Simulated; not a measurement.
Pulling on the O4–H5 bond in H3OSb (SMILES [OH][SbH2]) (multiplicity 1 held, fragments rigid). Energies count from the point at 0.963 Å.
Geometry at that point (charge 0, multiplicity 1):
| atom | x (Å) | y (Å) | z (Å) |
|---|---|---|---|
| Sb | -0.1399 | -0.1885 | 0.1728 |
| H | -1.5793 | -0.0012 | -0.7491 |
| H | 0.3463 | -1.5010 | -0.8260 |
| O | 0.8768 | 1.1704 | -0.8710 |
| H | 1.3545 | 1.7530 | -0.2717 |

R- and RO- levels are restricted; in cc, def2 and unpolarised 6-31G sets they are followed outwards from rest. Unrestricted levels (U-) break spin symmetry where that is lower. Active spaces are followed from a long bond inwards. Levels need not reach the same state.

Cores are frozen in the correlated methods. Filled d and f shells under p-block atoms count as core.

Programs: an electronic-structure code. Each number belongs to the level named beside it. In def2 rows elements past Kr take small-core potentials, without spin–orbit coupling.

```tsv
level	energy at R = 3.081 Å (kcal/mol)
R-MP2/def2-SVP	132.73
R-SCS-MP2/def2-SVP	___
R-CCSD/def2-SVP	125.89
U-CCSD/def2-SVP	109.42
U-CCSD(T)/def2-SVP	109.82
R-CCSDT/def2-SVP	110.55
R-CCSDT(Q)/def2-SVP	107.99
SC-NEVPT2 on CASSCF(4,3)/def2-SVP	___
FIC-MRCISD+Q on CASSCF(4,3)/def2-SVP	109.55
```

At 3.081 Å the bond is all but broken, and R-CCSD, like the restricted MP2 levels, ends too high: this is a failure of these methods on a closed-shell reference, not the bond's true energy.

Q: Some entries are withheld; supply them.

A: 
- R-SCS-MP2/def2-SVP, energy at R = 3.081 Å (kcal/mol): 122.99
- SC-NEVPT2 on CASSCF(4,3)/def2-SVP, energy at R = 3.081 Å (kcal/mol): 115.04

Doubts at one or more of the structures used: a restricted determinant that unrestricted orbitals would lower (R-MP2/def2-SVP, R-SCS-MP2/def2-SVP, R-CCSD/def2-SVP, R-CCSDT/def2-SVP, R-CCSDT(Q)/def2-SVP); other coupled-cluster roots lie near (R-CCSD/def2-SVP, R-CCSDT/def2-SVP, R-CCSDT(Q)/def2-SVP); a spin-contaminated determinant (U-CCSD/def2-SVP, U-CCSD(T)/def2-SVP); active orbitals that take no part (SC-NEVPT2 on CASSCF(4,3)/def2-SVP, FIC-MRCISD+Q on CASSCF(4,3)/def2-SVP).
